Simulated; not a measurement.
`[F][Al]([F])[SiH3]`. Charge 0, multiplicity 1.

Z-matrix (Å, degrees):
```
Si
Al 1 2.431
H 1 1.488 2 109.6
H 1 1.486 2 111.0 3 -120.5
H 1 1.488 2 109.7 3 118.9
F 2 1.644 1 120.8 3 -59.9
F 2 1.643 1 122.2 3 120.1
```

Q: List the harmonic frequencies (cm⁻¹, unscaled) at PBE0-D4/def2-TZVP. (Best estimate.)

A: The calculation gave: 11, 119, 200, 220, 388, 465, 474, 783, 862, 910, 936, 937, 2216, 2226, 2236.

Wall-clock times of runs on this molecule (7 atoms): PBE0-D4/def2-TZVP relaxation, 18 s; PBE0-D4/def2-TZVP vibrational analysis, 77 s. They ran on 2 threads (processor not recorded). The program was a development build.
